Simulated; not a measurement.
A geometry relaxed with B3LYP-D3(BJ)/def2-TZVP, charge 0, multiplicity 1:

```xyz
8

B      2.0042     0.0867    -0.4100
O      0.6597     0.0271    -0.2881
B     -0.6257    -0.0276    -0.1744
C     -2.0046    -0.0867    -0.0524
H      2.4606     0.8915    -1.1578
H      2.6561    -0.6689     0.2374
H     -2.6582     0.5709    -0.6103
H     -2.4922    -0.7931     0.6065
```

Write the SMILES and the bond lengths and angles.

`BOB=C`
Bonds (Å): B1–O2 1.351, B1–H5 1.190, B1–H6 1.190, O2–B3 1.292, B3–C4 1.386, C4–H7 1.082, C4–H8 1.082. Angles (°): O2–B1–H5 117.9, O2–B1–H6 117.9, H5–B1–H6 124.2, B1–O2–B3 179.8, O2–B3–C4 180.0, B3–C4–H7 122.0, B3–C4–H8 122.0, H7–C4–H8 116.0.
